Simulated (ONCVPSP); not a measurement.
# How hard is this chromium (Cr) ONCV potential?

chromium, optimised norm-conserving Vanderbilt (ONCV), made with ONCVPSP 4.0.1 (PBEsol, scalar-relativistic). Core [Ne], reference 3s2 3p6 3d5 4s1. Waves: 3s+4s: rc 1.80 bohr, ncon 4, nbas 8, qcut 6.6 1/bohr, 2 projectors; 3p: rc 1.10 bohr, ncon 3, nbas 7, qcut 12.2 1/bohr, 2 projectors, debl 1.65 Ha; 3d: rc 1.35 bohr, ncon 4, nbas 9, qcut 12.8 1/bohr, 1 projector. Local part: polynomial inside 0.70 bohr (lpopt 2, dvloc0 0 Ha). Core correction: none.

In the p channel the program set the typed energies aside and used -1.666, 0.250 Ha.

Q: For each optimised wave give the share of its norm inside rc, the residual kinetic energy above qcut (Ha) and the cutoffs (Ha) for errors of 10, 1, 0.1 and 0.01 mHa per electron.

A:

```csv
wave,norm inside rc,residual KE,10 mHa,1 mHa,0.1 mHa,0.01 mHa
3s,0.984,3.0e-07,7.7,10.3,12.3,14.0
4s,0.076,2.6e-06,5.2,7.6,10.9,19.1
3p,0.685,3.2e-07,19.2,35.2,52.4,62.1
p projector 2,0.053,6.5e-08,15.1,21.2,42.6,56.7
3d,0.556,6.6e-06,44.4,55.3,63.9,74.5
```

The occupied waves need 55 Ha and 64 Ha for 1 and 0.1 mHa. 1 of 4 tests not solved or not reliable.

Time and hardware: the ONCVPSP run behind this took 2.6 s on one thread (processor not recorded).
